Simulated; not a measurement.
Species: Rn VI. Configuration: [Hg] 6p1.

Method: scalar-relativistic Kohn-Sham, r2SCAN, spin-polarised, spherical densities, finite nucleus; open shells are filled with parallel spins first (spin-orbit coupling, left out, can overturn this in heavy ions); meta-GGA in the generalised Kohn-Sham scheme; Fermi nuclear charge, rms radius 5.6915 fm; computed with a radial shooting solver on a logarithmic mesh with Libxc functionals.

Energy parts (hartree):
| part | energy |
|---|---|
| total | -23544.6320 |
| kinetic | 26981.8944 |
| electron-nucleus | -58886.5137 |
| Hartree | 8778.2469 |
| exchange-correlation | -418.2596 |

Orbitals (lengths in bohr, moments of r in powers of bohr; <r^-3> diverges for s and p1/2; r(max) is where P^2 peaks; r(90%) holds 90 % of the orbital's charge):
1s up: occ. 1; eigenvalue (hartree) -3628.145; r(90%) 0.0277; r(max) 0.009126
1s down: occ. 1; eigenvalue (hartree) -3628.143; r(90%) 0.0277; r(max) 0.009126
2s up: occ. 1; eigenvalue (hartree) -663.6286; r(90%) 0.0985; r(max) 0.05340
2s down: occ. 1; eigenvalue (hartree) -663.6284; r(90%) 0.0985; r(max) 0.05340
2p up: occ. 3; eigenvalue (hartree) -563.1267; r(90%) 0.0948; <r^-3> 35860; r(max) 0.04490
2p down: occ. 3; eigenvalue (hartree) -563.1257; r(90%) 0.0948; <r^-3> 35860; r(max) 0.04490
3s up: occ. 1; eigenvalue (hartree) -164.8266; r(90%) 0.239; r(max) 0.1506
3s down: occ. 1; eigenvalue (hartree) -164.8260; r(90%) 0.239; r(max) 0.1506
3p up: occ. 3; eigenvalue (hartree) -136.2937; r(90%) 0.248; <r^-3> 8493; r(max) 0.1518
3p down: occ. 3; eigenvalue (hartree) -136.2929; r(90%) 0.248; <r^-3> 8493; r(max) 0.1518
3d up: occ. 5; eigenvalue (hartree) -108.8522; r(90%) 0.233; <r^-3> 994.6; r(max) 0.1240
3d down: occ. 5; eigenvalue (hartree) -108.8514; r(90%) 0.233; <r^-3> 994.6; r(max) 0.1240
4s up: occ. 1; eigenvalue (hartree) -41.17909; r(90%) 0.510; r(max) 0.3374
4s down: occ. 1; eigenvalue (hartree) -41.17741; r(90%) 0.510; r(max) 0.3374
4p up: occ. 3; eigenvalue (hartree) -31.79888; r(90%) 0.551; <r^-3> 2144; r(max) 0.3574
4p down: occ. 3; eigenvalue (hartree) -31.79719; r(90%) 0.551; <r^-3> 2144; r(max) 0.3574
4d up: occ. 5; eigenvalue (hartree) -21.42732; r(90%) 0.591; <r^-3> 225.5; r(max) 0.3620
4d down: occ. 5; eigenvalue (hartree) -21.42538; r(90%) 0.591; <r^-3> 225.5; r(max) 0.3620
4f up: occ. 7; eigenvalue (hartree) -10.14401; r(90%) 0.638; <r^-3> 47.93; r(max) 0.3215
4f down: occ. 7; eigenvalue (hartree) -10.14181; r(90%) 0.638; <r^-3> 47.94; r(max) 0.3215
5s up: occ. 1; eigenvalue (hartree) -9.61687; r(90%) 1.09; r(max) 0.7205
5s down: occ. 1; eigenvalue (hartree) -9.61173; r(90%) 1.09; r(max) 0.7207
5p up: occ. 3; eigenvalue (hartree) -6.87788; r(90%) 1.24; <r^-3> 443.4; r(max) 0.8002
5p down: occ. 3; eigenvalue (hartree) -6.87430; r(90%) 1.24; <r^-3> 443.0; r(max) 0.8004
5d up: occ. 5; eigenvalue (hartree) -3.79701; r(90%) 1.56; <r^-3> 35.24; r(max) 0.9311
5d down: occ. 5; eigenvalue (hartree) -3.78968; r(90%) 1.55; <r^-3> 35.42; r(max) 0.9309
6s up: occ. 1; eigenvalue (hartree) -2.73140; r(90%) 2.43; r(max) 1.596
6s down: occ. 1; eigenvalue (hartree) -2.67593; r(90%) 2.40; r(max) 1.583
6p up: occ. 1; eigenvalue (hartree) -2.05278; r(90%) 2.84; <r^-3> 79.71; r(max) 1.868
6p down: occ. 0; eigenvalue (hartree) -1.98136; r(90%) 2.83; <r^-3> 82.42; r(max) 1.857

The highest occupied level is 6p up at -55.859 eV. The spin density at the nucleus is -25.22 e/bohr^3 (1s -1.34, 2s 0.59, 3s 0.83, 4s 0.76, 5s 3.14, 6s -29.20). The density falls to 0.001 e/bohr^3 at r = 3.30 bohr. For comparison, the ionisation energy in NIST's Atomic Spectra Database is 64 eV (theoretical). In exact Kohn-Sham theory the highest level is minus the ionisation energy, but local and semilocal functionals leave it too shallow, through self-interaction and a potential that decays too fast; potentials with the right tail come closer.

The run behind this took 0.35 s (wall time) on one thread (processor not recorded).
